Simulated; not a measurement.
The gradient vanishes at this geometry of AsH4.

```xyz
5

As     0.0000     0.0000     0.0000
H      1.5534     0.0000     0.0000
H      0.0000     1.5534     0.0000
H     -1.5534     0.0000     0.0000
H      0.0000    -1.5534     0.0000
```
Charge 0, spin multiplicity 2.

Task: Minimum or saddle, according to frozen-core MP2/def2-TZVP, unrestricted?

Result: First-order saddle, 1585i cm⁻¹. Modes (cm⁻¹): 1585i, 281, 1184, 1184, 1488, 1874, 2014, 2014, 2175. The lowest imaginary mode moves mainly H2, H3, H4, H5. Stepping along it and relaxing lowers the energy by 91.0 kJ/mol: the bonds are kept, in a shape that is four-coordinate with largest angles of 145° and 145° (that point against this one: sorted bond angles differing by up to 35°), and the point group is then D2d (first-order saddle, 1176i cm⁻¹). Further pushes lead 81.7 kJ/mol lower still, to a minimum (same bonds, four-coordinate with largest angles of 173° and 97°; C2v). At the final point <S²> of the reference = 0.79.
